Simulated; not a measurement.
Program: an electronic-structure code.

The input (input.yaml):

```yaml
crystal:
  periodic: [false, false, false]
  atoms:
    - { symbol: W, position_ang: [-0.185254, 0.097632, 0.511143] }
    - { symbol: Cl, position_ang: [0.983778, -0.096869, 2.472258] }
    - { symbol: H, position_ang: [1.372344, -0.007657, -0.10452] }
    - { symbol: H, position_ang: [0.404399, 1.48273, -0.240296] }
    - { symbol: Cl, position_ang: [-2.369749, -0.09592, -0.153329] }
    - { symbol: H, position_ang: [0.307727, -1.37027, -0.115158] }
    - { symbol: H, position_ang: [0.038054, -0.009646, -1.148798] }
basis:
  gaussian: { orbitals: def2-SVP }
hamiltonian:
  xc: pbe
  dispersion: d4
neb:
  order_check: false
  images: 7
  f_tol: 0.05
  max_iterations: 8
  initial_path: linear
  final_atoms:
    - { symbol: W, position_ang: [-0.07904878, -0.01961356, 0.19791179] }
    - { symbol: Cl, position_ang: [0.80906734, 0.68037837, 2.25773552] }
    - { symbol: H, position_ang: [0.95898754, -1.23494347, 0.70857781] }
    - { symbol: H, position_ang: [0.44234517, 1.55908681, -0.02841612] }
    - { symbol: Cl, position_ang: [-2.27843602, -0.35635059, 0.42398437] }
    - { symbol: H, position_ang: [0.47887718, -1.13678242, -0.95047038] }
    - { symbol: H, position_ang: [0.21950658, 0.50822486, -1.38802298] }
  relax_end_points: true
```

Run as:

```bash
$ dft run input.yaml --threads 2 --pin off --max-ram 3072MiB --backend cpu --events-out ev --progress --plain --runs-dir out
```

Does this input run?

The input was rejected before any iteration.

```
Error: invalid value for `basis.gaussian`: such a run doesn't read neb.relax_end_points; remove what it names
```

Run time: the PBE-D4/def2-SVP path search behind this (7 atoms in its input) lasted 0.09 s of wall time on 2 threads of AMD EPYC 7R43 (Zen 3). The host was shared, and the program was a development build.
